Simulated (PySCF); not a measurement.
# Removing the step error of a finite difference

System: H2ClF2GaO (SMILES O.[F][Ga]([F])[Cl]), singlet, geometry from GFN2-xTB (such geometries of metal compounds can be far from the true shape). Level: CAMB3LYP/6-31G, polarisability run with PySCF. Sums are taken with unrounded values, so a last digit can differ.

Second differences of the energy in a field along z gave a polarisability along z of 32.416 bohr³ at step 0.005 and 32.502 bohr³ at step 0.02 (atomic units).

Question: Extrapolate to zero step.

Answer: The leading error of a symmetric difference goes as h², so A(h) = A0 + c h². Then c = (32.502 - (32.416))/(0.02² - 0.005²) = 229 (atomic units) and A0 = 32.416 - c × 0.005² = 32.411 bohr³. The analytic value from the same program and level is 32.411 bohr³: the smaller step missed it by 0.006, the extrapolation by 0.000.
